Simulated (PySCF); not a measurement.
Unrelated species, one level of theory. Computed with TDDFT PBE0/def2-SVPD, vertical, gas phase, core orbitals frozen in the response (PySCF 2.14.0, density-fitted response routines). Geometries: GFN2-xTB; one conformer of each isolated species. Triplets are in the Tamm–Dancoff approximation. 'Strongest' means the level of largest summed f among the lowest 8 singlets; it needn't be the same kind of state in each.

Problem. Rank by computed lowest triplet energy, highest first.
A. `O(CC=C=C)C`
B. `[SiH3]C1CPC1`
C. `OC[C@@H]1[C@H]2C[C@@H]12`
D. `C=CC[SiH2]P`

Solution. C (6.71 eV), A (4.62 eV), B (4.46 eV), D (4.30 eV).

```json
{"SMILES": "OC[C@@H]1[C@H]2C[C@@H]12", "T1 (eV)": "6.71", "S1 (eV)": "6.91", "first f ≥ 0.01 (nm)": "174", "LUMO (eV)": "0.66", "f (strongest)": "0.05", "HOMO (eV)": "-7.38", "S1 mainly": "H→L (86%)"}
{"SMILES": "C=C=CCOC", "T1 (eV)": "4.62", "S1 (eV)": "5.92", "first f ≥ 0.01 (nm)": "187", "LUMO (eV)": "0.17", "f (strongest)": "0.08", "HOMO (eV)": "-7.41", "S1 mainly": "H-1→L (41%)"}
{"SMILES": "[SiH3]C1CPC1", "T1 (eV)": "4.46", "S1 (eV)": "5.44", "first f ≥ 0.01 (nm)": "228", "LUMO (eV)": "0.06", "f (strongest)": "0.19", "HOMO (eV)": "-6.61", "S1 mainly": "H→L (99%)"}
{"SMILES": "C=CC[SiH2]P", "T1 (eV)": "4.30", "S1 (eV)": "6.40", "first f ≥ 0.01 (nm)": "190", "LUMO (eV)": "0.01", "f (strongest)": "0.15", "HOMO (eV)": "-7.26", "S1 mainly": "H-1→L (80%)"}
```

H and L stand for HOMO and LUMO.

- `OC[C@@H]1[C@H]2C[C@@H]12`: Löwdin shares by element: HOMO carbon 80% or more (atoms not listed hold the other 21%); LUMO hydrogen 33% or more, oxygen 28%, carbon 11% or more (atoms not listed hold the other 28%).
- `C=C=CCOC`: Löwdin shares by element: HOMO oxygen 42%, carbon 31% or more (atoms not listed hold the other 27%); LUMO carbon 74% or more (atoms not listed hold the other 26%).
- `[SiH3]C1CPC1`: Löwdin shares by element: HOMO phosphorus 53%, carbon 31% (atoms not listed hold the other 16%); LUMO phosphorus 37%, carbon 25% or more, hydrogen 8% or more (atoms not listed hold the other 30%).
- `C=CC[SiH2]P`: Löwdin shares by element: HOMO carbon 74%, silicon 8% (atoms not listed hold the other 18%); LUMO carbon 59%, silicon 10% (atoms not listed hold the other 31%).

Cost: 4 timed runs behind this (TDDFT PBE0/def2-SVPD; inputs of 14 atoms) took 20 to 72 s of wall time each, on one thread of Intel Xeon at 2.5 GHz (where recorded). Some hosts were shared, so the times are rough.
